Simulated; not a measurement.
Consider the ligand exchange at the Si–N bond: `CN([SiH3])CF` + `[OH][GaH][F]` → `[F][GaH][O][SiH3]` + `CNCF`.

Computed with an electronic-structure code on PBE0-D4/def2-TZVP structures; ΔE is electronic, products minus reactants. CBS: MP2 limit from def2 TZ/QZ plus the TZ coupled-cluster correction, frozen cores. DFT in def2-TZVPP. B3LYP here is the variant with VWN-RPA as its local correlation; programs differ in this. For Ga outer-core shells are correlated without core-valence functions, which leaves a few kJ/mol of doubt a bond. Scalar relativity is left out up to krypton. One conformer a species, not always the lowest.

`CN([SiH3])CF`:

Z-matrix (Å, degrees):
```
C
N 1 1.452
H 1 1.095 2 109.9
H 1 1.095 2 112.7 3 120.8
H 1 1.092 2 110.0 3 -118.4
Si 2 1.733 1 119.3 3 151.0
C 2 1.401 1 115.6 3 -50.4
H 6 1.486 2 107.8 1 -52.3
H 6 1.490 2 114.3 1 67.2
H 6 1.484 2 106.9 1 -172.0
F 7 1.405 2 112.7 1 -72.9
H 7 1.095 2 110.9 1 45.0
H 7 1.092 2 110.7 1 168.2
```

`[OH][GaH][F]`:

Z-matrix (Å, degrees):
```
Ga
O 1 1.771
F 1 1.746 2 111.1
H 1 1.545 2 128.8 3 180.0
H 2 0.959 1 114.5 3 -180.0
```

`[F][GaH][O][SiH3]`:

Z-matrix (Å, degrees):
```
Si
O 1 1.639
H 1 1.485 2 108.0
H 1 1.487 2 111.0 3 -119.5
H 1 1.487 2 111.0 3 119.5
Ga 2 1.763 1 138.2 3 179.9
F 6 1.751 2 113.0 1 0.1
H 6 1.537 2 125.1 1 -179.9
```

`CNCF`:

Z-matrix (Å, degrees):
```
C
N 1 1.449
H 1 1.096 2 113.8
H 1 1.093 2 109.0 3 120.6
H 1 1.091 2 109.5 3 -121.9
C 2 1.397 1 116.4 3 -64.1
H 2 1.010 1 112.3 3 66.8
F 6 1.411 2 113.7 1 63.1
H 6 1.092 2 110.4 1 -177.9
H 6 1.093 2 110.2 1 -55.3
```

```csv
level,ΔE (kJ/mol),difference from CCSD(T)/CBS
PBE-D4,-55.4,7.9
r2SCAN-D4,-64.1,-0.8
PBE0-D4,-60.3,3.0
B3LYP-D4,-65.1,-1.8
ωB97X-V,-64.5,-1.2
ωB97M-V,-63.2,0.1
B2PLYP,-68.0,-4.7
PBE,-58.4,4.9
r2SCAN,-65.0,-1.7
PBE0,-63.0,0.3
B3LYP,-69.9,-6.6
HF/def2-TZVPP,-86.7,-23.4
MP2/def2-TZVPP,-62.0,1.3
SCS-MP2/def2-TZVPP,-66.5,-3.2
CCSD/def2-TZVPP,-67.0,-3.7
CCSD(T)/def2-TZVPP,-63.7,-0.4
HF/def2-QZVPP,-87.2,-23.9
MP2/def2-QZVPP,-61.8,1.5
SCS-MP2/def2-QZVPP,-66.4,-3.1
HF/CBS(def2),-87.2,-23.9
MP2/CBS(def2),-61.5,1.8
CCSD/CBS(def2),-66.5,-3.2
CCSD(T)/CBS,-63.3,0
```

Largest T1 diagnostic among the species: 0.015.

In def2-TZVPP, CCSD(T) changes the Hartree–Fock value by +23.0 kJ/mol (the triples alone add +3.3 kJ/mol) and MP2 changes it by +24.7 kJ/mol. The D4 term adds +4.8 kJ/mol with B3LYP and +2.7 kJ/mol with PBE0; it sums over pairs of atoms, weighted by their polarisabilities, and B3LYP, whose exchange is more repulsive, gets the larger term. From PBE to PBE0 (25 % exact exchange), in def2-TZVPP and without D4, ΔE moves by −4.6 kJ/mol.

CCSD(T)/CBS has its own doubt, a few kJ/mol and more with outer-core shells, so smaller differences from it don't rank the levels.

Wall-clock times of runs on species here (5 to 13 atoms): PBE-D4/def2-TZVPP single point (4 runs), 2 to 3.1 s each on 2 to 4 threads; r2SCAN-D4/def2-TZVPP single point (4 runs), 3.1 to 6 s each on 2 to 4 threads; B97M-V/def2-TZVPP single point (3 runs), 5.5 to 8.5 s each on 2 threads; wB97M-V/def2-TZVPP single point (4 runs), 8 to 14 s each on 2 to 4 threads; PBE0-D4/def2-TZVP relaxation (4 runs), 18 to 42 s each on 2 to 4 threads, plus one NVIDIA H100 GPU for one of the runs; CCSD(T)/def2-TZVPP single point (4 runs), 3.7 s to 4.8 min each on 2 to 4 threads, plus one NVIDIA H100 GPU for one of the runs. They ran on various AMD EPYC and Arm Neoverse processors (where recorded). Some hosts and some GPUs were shared with other jobs. The program was a development build.
